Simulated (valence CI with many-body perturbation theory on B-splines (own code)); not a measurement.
# Lv⁶⁶⁺: E2, M1 decay

Method: valence CI with perturbative core correlation (CI+MBPT): four valence electrons over a frozen Dirac-Fock core [Kr] 4d10, radial functions for each j: 7 s, 7 p, 7 d, 7 f, 4 g, 2 h, with the one-electron correlation potential Σ1 (screened to all orders), the two-electron term Σ2, the three-electron term Σ3, Breit, model QED; selected single and double excitations, second order for the rest, scaled by the run's own slope (own B-spline code, finite nucleus).

The last digits are not significant, and no measured levels were compared; by estimate large intervals hold to a few tenths of a per cent, small ones and those within an open d or f shell to about a per cent. The list stops below the first excitations out of the core. The start configuration was taken from a lighter ion of the sequence.

Lines 1 to 50 of 120 in falling wavelength, among levels below 2863600 cm⁻¹, chosen from the decays that carry over 1 % of a level's rate. Wavelengths and rates use the calculated energies. Electric multipoles are in the length gauge, E1 and E2 with the static RPA response of the core. S is in atomic units (e²a₀⁴ for E2 and M2, e²a₀⁶ for E3), for M1 in squared Bohr magnetons. Weak lines are less certain than strong ones. Lines between different terms over intervals too small for the method are left out, as are lines whose strength nearly cancels.

Levels are named by their leading jj configuration (3d3/2^4 stands for four electrons in 3d with j = 3/2), which in mixed levels can hold well under half, so a name can repeat and another be missing. Letters in brackets count levels of one name in rising energy.

| λ vac (Å) | Upper | Lower | Type | A (s⁻¹) | S (a.u.) |
| --- | --- | --- | --- | --- | --- |
| 28330 | (4f5/2^3 4f7/2) J=8 | (4f5/2^3 4f7/2) J=7 | M1 | 2.79e-01 | 4.00e+00 |
| 19000 | (4f5/2^3 4f7/2) J=7 | (4f5/2^3 4f7/2) J=6 [a] | M1 | 1.62e+00 | 6.18e+00 |
| 2717 | (4f5/2^3 4f7/2) J=3 [c] | (4f5/2^3 4f7/2) J=4 [c] | M1 | 4.39e+02 | 2.29e+00 |
| 1710 | (4f5/2^3 4f7/2) J=6 [a] | (4f5/2^3 4f7/2) J=5 [a] | M1 | 2.86e+03 | 6.89e+00 |
| 1609 | (4f5/2^4) J=2 | (4f5/2^4) J=4 | E2 | 4.72e-02 | 2.27e-03 |
| 1337 | (4f5/2^3 4f7/2) J=2 [c] | (4f5/2^3 4f7/2) J=1 [b] | M1 | 4.45e+03 | 1.97e+00 |
| 1284 | (4f5/2^3 4f7/2) J=4 [b] | (4f5/2^3 4f7/2) J=3 [b] | M1 | 2.34e+03 | 1.66e+00 |
| 1130 | (4f5/2^3 4f7/2) J=5 [b] | (4f5/2^3 4f7/2) J=4 [a] | M1 | 2.82e+03 | 1.66e+00 |
| 982.7 | (4f5/2^3 4f7/2) J=6 [b] | (4f5/2^3 4f7/2) J=5 [b] | M1 | 1.22e+03 | 5.58e-01 |
| 957.1 | (4f5/2^3 4f7/2) J=3 [c] | (4f5/2^3 4f7/2) J=4 [b] | M1 | 1.78e+03 | 4.04e-01 |
| 946.9 | (4f5/2^3 4f7/2) J=4 [c] | (4f5/2^3 4f7/2) J=5 [b] | M1 | 3.19e+03 | 9.03e-01 |
| 944.9 | (4f5/2^3 4f7/2) J=5 [c] | (4f5/2^3 4f7/2) J=4 [b] | M1 | 3.30e+03 | 1.14e+00 |
| 819.7 | (4f5/2^3 4f7/2) J=5 [b] | (4f5/2^3 4f7/2) J=5 [a] | M1 | 2.59e+03 | 5.81e-01 |
| 701.2 | (4f5/2^4) J=0 | (4f5/2^4) J=2 | E2 | 1.27e+01 | 1.93e-03 |
| 695.6 | (4f5/2^3 4f7/2) J=5 [c] | (4f5/2^3 4f7/2) J=5 [b] | M1 | 1.91e+03 | 2.62e-01 |
| 687.1 | (4f5/2^3 4f7/2) J=4 [c] | (4f5/2^3 4f7/2) J=3 [b] | M1 | 2.12e+04 | 2.29e+00 |
| 625.3 | (4f5/2^3 4f7/2) J=4 [b] | (4f5/2^3 4f7/2) J=5 [a] | M1 | 1.27e+03 | 1.04e-01 |
| 624.9 | (4f5/2^3 4f7/2) J=6 [b] | (4f5/2^3 4f7/2) J=7 | M1 | 2.72e+03 | 3.20e-01 |
| 606.8 | (4f5/2^3 4f7/2) J=3 [c] | (4f5/2^3 4f7/2) J=2 [b] | M1 | 1.64e+03 | 9.48e-02 |
| 605.0 | (4f5/2^3 4f7/2) J=6 [b] | (4f5/2^3 4f7/2) J=6 [a] | M1 | 1.13e+03 | 1.21e-01 |
| 595.6 | (4f5/2^3 4f7/2) J=2 [c] | (4f5/2^3 4f7/2) J=2 [b] | M1 | 3.59e+03 | 1.41e-01 |
| 548.4 | (4f5/2^3 4f7/2) J=3 [c] | (4f5/2^3 4f7/2) J=3 [b] | M1 | 4.86e+03 | 2.08e-01 |
| 521.8 | (4f5/2^3 4f7/2) J=3 [c] | (4f5/2^3 4f7/2) J=2 [a] | M1 | 4.95e+03 | 1.83e-01 |
| 515.3 | (4f5/2^3 4f7/2) J=4 [c] | (4f5/2^3 4f7/2) J=4 [a] | M1 | 7.76e+03 | 3.54e-01 |
| 513.6 | (4f5/2^3 4f7/2) J=2 [c] | (4f5/2^3 4f7/2) J=2 [a] | M1 | 2.39e+03 | 5.99e-02 |
| 508.9 | (4f5/2^3 4f7/2) J=3 [c] | (4f5/2^3 4f7/2) J=3 [a] | M1 | 1.04e+03 | 3.55e-02 |
| 501.0 | (4f5/2^3 4f7/2) J=2 [c] | (4f5/2^3 4f7/2) J=3 [a] | M1 | 2.31e+03 | 5.38e-02 |
| 482.5 | (4f5/2^3 4f7/2) J=5 [c] | (4f5/2^3 4f7/2) J=6 [a] | M1 | 1.78e+03 | 8.16e-02 |
| 446.9 | (4f5/2^3 4f7/2) J=6 [b] | (4f5/2^3 4f7/2) J=5 [a] | M1 | 1.94e+02 | 8.35e-03 |
| 433.1 | (4f5/2^3 4f7/2) J=3 [c] | (4f5/2^3 4f7/2) J=4 [a] | M1 | 8.40e+02 | 1.77e-02 |
| 430.6 | (4f5/2^3 4f7/2) J=5 [c] | (4f5/2^3 4f7/2) J=4 [a] | M1 | 3.22e+03 | 1.05e-01 |
| 376.3 | (4f5/2^3 4f7/2) J=5 [c] | (4f5/2^3 4f7/2) J=5 [a] | M1 | 3.59e+03 | 7.79e-02 |
| 360.4 | (4f5/2^2 4f7/2^2) J=3 [b] | (4f5/2^3 4f7/2) J=3 [c] | M1 | 4.19e+04 | 5.08e-01 |
| 329.2 | (4f5/2^2 4f7/2^2) J=4 [c] | (4f5/2^3 4f7/2) J=4 [c] | M1 | 1.20e+05 | 1.43e+00 |
| 325.0 | (4f5/2^2 4f7/2^2) J=5 [b] | (4f5/2^3 4f7/2) J=6 [b] | M1 | 2.73e+04 | 3.82e-01 |
| 318.2 | (4f5/2^2 4f7/2^2) J=3 [b] | (4f5/2^3 4f7/2) J=4 [c] | M1 | 6.65e+04 | 5.56e-01 |
| 314.9 | (4f5/2^2 4f7/2^2) J=7 [b] | (4f5/2^3 4f7/2) J=6 [b] | M1 | 1.05e+04 | 1.83e-01 |
| 296.8 | (4f5/2^2 4f7/2^2) J=0 [a] | (4f5/2^3 4f7/2) J=1 [b] | M1 | 1.22e+05 | 1.18e-01 |
| 283.2 | (4f5/2^2 4f7/2^2) J=5 [a] | (4f5/2^3 4f7/2) J=5 [b] | M1 | 2.98e+05 | 2.77e+00 |
| 279.1 | (4f5/2^2 4f7/2^2) J=4 [b] | (4f5/2^3 4f7/2) J=4 [b] | M1 | 1.26e+05 | 9.17e-01 |
| 277.2 | (4f5/2^2 4f7/2^2) J=6 [a] | (4f5/2^3 4f7/2) J=6 [a] | M1 | 2.79e+05 | 2.86e+00 |
| 269.2 | (4f5/2^2 4f7/2^2) J=4 [c] | (4f5/2^3 4f7/2) J=4 [b] | M1 | 3.04e+04 | 1.98e-01 |
| 266.2 | (4f5/2^3 4f7/2) J=1 [b] | (4f5/2^4) J=0 | M1 | 1.24e+06 | 2.60e+00 |
| 265.1 | (4f5/2^3 4f7/2) J=1 [a] | (4f5/2^4) J=2 | M1 | 9.40e+05 | 1.95e+00 |
| 261.8 | (4f5/2^2 4f7/2^2) J=3 [b] | (4f5/2^3 4f7/2) J=4 [b] | M1 | 1.69e+05 | 7.88e-01 |
| 258.8 | (4f5/2^2 4f7/2^2) J=2 [a] | (4f5/2^3 4f7/2) J=2 [b] | M1 | 3.63e+04 | 1.17e-01 |
| 257.9 | (4f5/2^3 4f7/2) J=5 [a] | (4f5/2^4) J=4 | M1 | 1.87e+06 | 1.31e+01 |
| 256.4 | (4f5/2^2 4f7/2^2) J=7 [a] | (4f5/2^3 4f7/2) J=7 | M1 | 6.90e+05 | 6.47e+00 |
| 255.6 | (4f5/2^2 4f7/2^2) J=3 [a] | (4f5/2^3 4f7/2) J=2 [b] | M1 | 1.27e+05 | 5.51e-01 |
| 254.1 | (4f5/2^3 4f7/2) J=3 [a] | (4f5/2^4) J=2 | M1 | 3.36e+04 | 1.43e-01 |

Time and hardware: the calculation behind this took 86 s on one thread of Intel Xeon at 2.3 GHz. The host was shared with other jobs, which can slow a run.
